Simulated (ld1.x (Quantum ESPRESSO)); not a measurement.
# dysprosium: PAW pseudisation with PBE, scalar-relativistic reference atom.

| Item | Value |
| --- | --- |
| Element | dysprosium (Dy) |
| Generator | ld1.x (Quantum ESPRESSO) 7.5 |
| Type | PAW |
| Functional | PBE |
| Relativity | scalar-relativistic |
| Frozen core | [Kr] 4d10 5s2 |
| Valence charge | 18 |
| Reference configuration | 4f10 5p6 5d0.5 6s1.5 6p0 |
| Partial waves | 6s (bound): rcut 2.35, rcutus 3.20 bohr; 6s channel at 0.85 Ry: rcut 2.35, rcutus 3.20 bohr; 5p (bound): rcut 2.15, rcutus 2.75 bohr; 6p (bound, empty): rcut 2.15, rcutus 2.75 bohr; 5d (bound): rcut 2.40, rcutus 2.65 bohr; 5d channel at 0.45 Ry: rcut 2.40, rcutus 2.65 bohr; 4f (bound): rcut 1.15, rcutus 1.50 bohr; 4f channel at 0.35 Ry: rcut 1.15, rcutus 1.50 bohr |
| Local potential | all-electron potential smoothed inside 2.70 bohr (lloc = -2) |
| Core correction | Bessel-smoothed model core inside 0.90 bohr |
| Augmentation charge | BESSEL, radius 1.15 bohr |

All-electron outer shells of the reference configuration (PBE, scalar-relativistic, ld1.x):

```tsv
shell	level (eV)	outermost node (bohr)	outermost maximum (bohr)
4d	-152.61	0.26	0.53
5s	-48.46	0.63	1.16
5p	-24.92	0.67	1.33
6s	-3.62	1.58	3.48
4f	-2.69	–	0.54
6p	-1.13	1.93	4.94
5d	-0.98	0.76	2.17
```

(1) Is a potential produced?

Answers

(1) No. ld1.x (Quantum ESPRESSO) 7.5 stopped with "run_pseudo: Errors in PS-KS equation": the pseudo-atom solver did not find the valence states with the expected number of nodes, which is the usual sign of a ghost state. Before that it printed "Warning: n=1, l=0 expected 0 nodes, found 1".

The calculation behind this lasted 0.88 s of wall time on one thread (processor not recorded).
